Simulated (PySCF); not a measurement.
Sr, triplet (core potentials on Sr).

Here is a job for PySCF.
```python
from pyscf import gto, scf, dft

mol = gto.Mole()
mol.atom = '''
    Sr    0.000000    0.000000    0.000000
'''
mol.basis = 'def2-tzvp'
mol.ecp = {'Sr': 'def2-tzvp'}
mol.charge = 0
mol.spin = 2
mol.verbose = 5
mol.build()

mf = dft.UKS(mol)
mf.xc = 'r2scan'
mf.kernel()
```

### Question
Predict the HOMO energy from R2SCAN/def2-TZVP.

### Answer
-2.15 eV

This value belongs to the triplet on which the SCF converged, an excited state of the Sr atom, whose ground state is a singlet. It isn't shown to be the lowest triplet.
